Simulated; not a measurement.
Reactions of C₂H₆BF₂N (`CB(F)C(N)F`).

Program: an electronic-structure code. Geometries: PBE0-D4/def2-TZVP. ΔE: electronic, gas phase. CCSD(T)/CBS is the MP2 limit (def2-TZVPP, def2-QZVPP) plus CCSD(T) − MP2 in def2-TZVPP, frozen cores. This one scheme is used for every species. Functionals use def2-TZVPP. One conformer a species, not always the lowest.

```csv
reaction,HF/CBS(def2) (eV),MP2/CBS(def2) (eV),ωB97X-V (eV),CCSD/CBS(def2) (eV)
`CB(F)C(N)F` + H–F → `CB(F)F` + `NCF`,-2.09,-1.77,-1.81,-1.80
`CB(F)C(N)F` + `C[S][AlH2]` → `C[B](F)[AlH2]` + `CSC(N)F`,1.98,1.94,1.84,1.90
`CB(F)C(N)F` + `C#C` → `C#CB(C)F` + `NCF`,-0.74,-0.69,-0.62,-0.65
`CB(F)C(N)F` + `C=NC(C)=N` → `C=NB(C)F` + `CC(=N)C(N)F`,-0.93,-0.97,-0.92,-0.96
`CB(F)C(N)F` + CH₃SH → `CSC(N)F` + `CBF`,0.28,0.15,0.23,0.24
`CB(F)C(N)F` + `C=O` → `CB(F)C=O` + `NCF`,-0.05,-0.01,0.00,-0.01
`CB(F)C(N)F` + CH₃OH → `COB(C)F` + `NCF`,-1.77,-1.67,-1.62,-1.65
`CB(F)C(N)F` + `CBS` → `CB(S)C(N)F` + `CBF`,0.03,-0.12,-0.07,-0.07
`CB(F)C(N)F` + `BCl` → `CB(F)BCl` + `NCF`,0.12,0.14,0.13,0.12
```

Question: Give the CCSD(T)/CBS values in the same order. (Estimate.)

Answer: The calculation gave: -1.77, 1.88, -0.65, -0.96, 0.21, -0.01, -1.64, -0.09, 0.12 eV.

Largest T1 diagnostic: 0.015, for `C=O`.

Wall times of runs on species here: PBE0-D4/def2-TZVP vibrational analysis (17 runs), 1.2 s to 3.1 min each. They ran on 2 to 4 threads of various AMD EPYC, Arm Neoverse and Intel Xeon processors (where recorded). Some shared hosts; development build.
